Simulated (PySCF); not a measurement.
Spectrum to structure. Level of theory: TDDFT PBE0/def2-SVPD, vertical, gas phase, core orbitals frozen in the response in PySCF 2.14.0, density-fitted response routines. Geometries: PBE0-D3(BJ)/def2-SVP, one conformer each.

| state | λ (nm) | f |
| --- | --- | --- |
| S1 | 231.3 | 0.050 |
| S2 | 226.2 | 0.057 |
| S3 | 218.3 | 0.012 |
| S4 | 210.0 | 0.015 |
| S5 | 208.9 | 0.023 |
| S6 | 207.5 | 0.011 |
| S7 | 202.9 | 0.0092 |
| S8 | 198.5 | 0.058 |
| S9 | 195.5 | 0.0043 |
| S10 | 193.6 | 0.020 |

Triplets computed (Tamm–Dancoff): 4.68, 5.08, 5.20, 5.37 eV.

Orbital energies (eV): HOMO-3 -8.08, HOMO-2 -7.06, HOMO-1 -6.56, HOMO -5.91, LUMO 0.49, LUMO+1 0.65, LUMO+2 0.99.

Problem. Which structure fits? All have the formula C7H13NSi.
A. `[C@@H]1(C)[C@@H](C[Si@@H](N)C1)C#C`
B. `C=C([SiH2]/N=C/C)C1CC1`
C. `C=C(C)/C=N\[SiH2]C(=C)C`
D. `CC#C[C@@H]1C[Si@@H]1N(C)C`

Solution. D. Its S1 lies at 5.36 eV; the nearest of the others has S1 at 6.33 eV. S1 is HOMO→LUMO (81%). Löwdin shares by element: HOMO carbon 25% or more, nitrogen 21%, silicon 12% (atoms not listed hold the other 41%); LUMO carbon 22% or more, silicon 22%, hydrogen 8% or more (atoms not listed hold the other 48%). At the same level the other candidates give, for their lowest levels:
- `C=C([SiH2]/N=C/C)C1CC1`: 283 nm (f 0.000); 230 nm (f 0.002); 210 nm (f 0.001); 196 nm (f 0.146); 192 nm (f 0.145); T1 3.76 eV; HOMO -6.90, LUMO -0.60 eV
- `C=C(C)/C=N\[SiH2]C(=C)C`: 352 nm (f 0.000); 250 nm (f 0.006); 232 nm (f 0.101); 224 nm (f 0.003); 208 nm (f 0.005); T1 2.99 eV; HOMO -6.80, LUMO -1.47 eV
- `C#C[C@@H]1C[Si@@H](N)C[C@@H]1C`: 196 nm (f 0.019); 191 nm (f 0.000); 185 nm (f 0.005); 184 nm (f 0.003); 176 nm (f 0.011); T1 5.24 eV; HOMO -7.25, LUMO 0.38 eV

The values belong to the conformer `[CH3:1][C:2]#[C:3][C@@H:4]1[CH2:5][Si@@H:6]1[N:7]([CH3:8])[CH3:9]`: C5–Si6–N7–C8 -61°.

Time and hardware: 4 timed runs behind this (TDDFT PBE0/def2-SVPD; inputs of 22 atoms) needed 9.5 to 17 min of wall time each, on one thread of Arm Neoverse N1 or Intel Xeon Platinum 8259CL. The hosts were shared with other jobs.
